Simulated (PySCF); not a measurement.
The PySCF input:
```python
from pyscf import gto, scf, dft

mol = gto.Mole()
mol.atom = '''
    O    -0.00000000   -0.00000000   -0.97801093
    S     0.00000000    0.00000000    0.48900547
'''
mol.basis = 'def2-svp'
mol.spin = 2
mol.verbose = 5
mol.build()

mf = dft.UKS(mol)
mf.xc = 'camb3lyp'
mf = mf.density_fit(auxbasis='def2-universal-jkfit')
mf.kernel()
mf.analyze()
```

Problem. What does this run give for the <S^2>, dipole moment, number of basis functions, HOMO energy, total energy?

Solution. 
```json
{
  "<S^2>": "2.007",
  "dipole_moment": "1.68 D",
  "number_of_basis_functions": "32",
  "HOMO energy": "-8.63 eV",
  "total_energy": "-473.1536 Eh"
}
```

These values belong to the state on which the SCF converged, which isn't shown to be the lowest.
